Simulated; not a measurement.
Results of a calculation; reference values are marked as such.
Exchange energies: the exact (Fock) value of the Kohn-Sham orbitals and density-functional approximations, in hartree. Species: Eu2+ [Xe] 4f7; Rb+ [Kr]; As3+ [Ar] 3d10 4s2. Level of theory: non-relativistic Kohn-Sham, exchange-only B88, spin-polarised, spherical densities, point nucleus (a radial shooting solver on a logarithmic mesh with Libxc functionals). Every spin shell is full or empty, so the densities are truly spherical. Functionals are evaluated on that one density, not self-consistently.

functional,Eu2+,Rb+,As3+
exact,-230.055,-97.6898,-80.4578
LDA,-220.37,-92.337,-75.929
B88,-230.48,-97.744,-80.636
PBE,-229.48,-97.278,-80.248
PBEsol,-225.67,-95.240,-78.476
RPBE,-229.83,-97.520,-80.477
PW91,-230.42,-97.702,-80.595
OPTX,-233.92,-98.568,-81.224
B86b,-230.36,-97.739,-80.644
EV93,-229.39,-97.632,-80.678
APBE,-231.01,-98.088,-80.949
Tao-Mo,-228.44,-97.024,-80.055

Time and hardware: 3 timed runs behind this took 0.12 to 0.19 s of wall time each, on one thread (processor not recorded).
